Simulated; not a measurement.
Two structures, one formula

The two ends of one reaction step of CH$_{8}$AlNO, closed shell (PBE0-D4/def2-TZVP).

A:

| atom | x (Å) | y (Å) | z (Å) |
| --- | --- | --- | --- |
| Al1 | -1.2074 | -0.5484 | 0.1968 |
| O2 | 0.0924 | -1.5048 | 1.4001 |
| H3 | -1.4428 | -1.5276 | -1.0310 |
| H4 | -2.3544 | -0.1627 | 1.2393 |
| H5 | 0.6653 | -0.7057 | 1.2659 |
| N6 | 0.1115 | 0.7153 | -0.0101 |
| C7 | 0.9070 | 0.8985 | -1.2124 |
| H8 | -0.1466 | -1.5641 | 2.3311 |
| H9 | -0.0149 | 1.5965 | 0.4697 |
| H10 | 0.4749 | 1.6252 | -1.9123 |
| H11 | 0.9862 | -0.0501 | -1.7500 |
| H12 | 1.9285 | 1.2278 | -0.9872 |

B:

```
atom    x (Å)    y (Å)    z (Å)
 Al1  -1.1325  -0.7147   0.4623
  O2  -0.1242  -1.5685   1.5915
  H3  -1.3175  -1.3519  -0.9967
  H4  -2.3492   0.1426   1.0605
  H5   1.0203   0.3426   0.8407
  N6   0.3219   0.6783   0.1800
  C7   0.8921   0.7972  -1.1689
  H8  -0.3913  -2.3497   2.0687
  H9   0.0063   1.5822   0.5166
 H10   0.1175   1.1335  -1.8569
 H11   1.2245  -0.1864  -1.4977
 H12   1.7319   1.4949  -1.2002
```

Computed with an electronic-structure code (basis: def2-TZVPP); correlated methods freeze the cores. B3LYP uses VWN-RPA correlation.

Q: Which structure is lower at CCSD(T), and by how much? (Judge from chemistry; the value comes from the calculation.)

A: By the calculation: B, by 101.7 kJ/mol (electronic energy, against the other). By their contacts, A is CH₈AlNO ([CH3][NH][AlH2][OH2]) and B is CH₈AlNO ([CH3][NH2][AlH2][OH]).

All methods give the same order:

| method | E(B) − E(A) (kJ/mol) |
| --- | --- |
| SPW92 | -83.0 |
| PBE-D4 | -89.7 |
| BLYP-D4 | -95.3 |
| r2SCAN-D4 | -99.0 |
| B97M-V | -102.1 |
| PBE0-D4 | -96.4 |
| B3LYP-D4 | -100.3 |
| r2SCAN0-D4 | -102.3 |
| BHLYP-D4 | -107.9 |
| CAM-B3LYP-D4 | -102.5 |
| wB97X-V | -102.4 |
| wB97M-V | -99.0 |
| B2PLYP | -101.8 |
| PBE-QIDH | -101.3 |
| RPA on PBE | -101.1 |
| HF | -119.4 |
| MP2 | -101.5 |
| CCSD | -105.2 |
| CCSD(T) | -101.7 |

T1 diagnostic: at most 0.011.

Labels in which every atom is bracketed show which atoms are joined, not bond orders.

For scale, one of the runs: CCSD(T)/def2-TZVPP, 247 basis functions, launched by `dft run in.yaml --threads 4 --pin off --events-out ev --progress --plain --max-ram 9574MiB`. The run took 2.6 min on 4 CPU threads of an Intel Xeon (shared host), with 5.1 GiB of host memory at its peak.
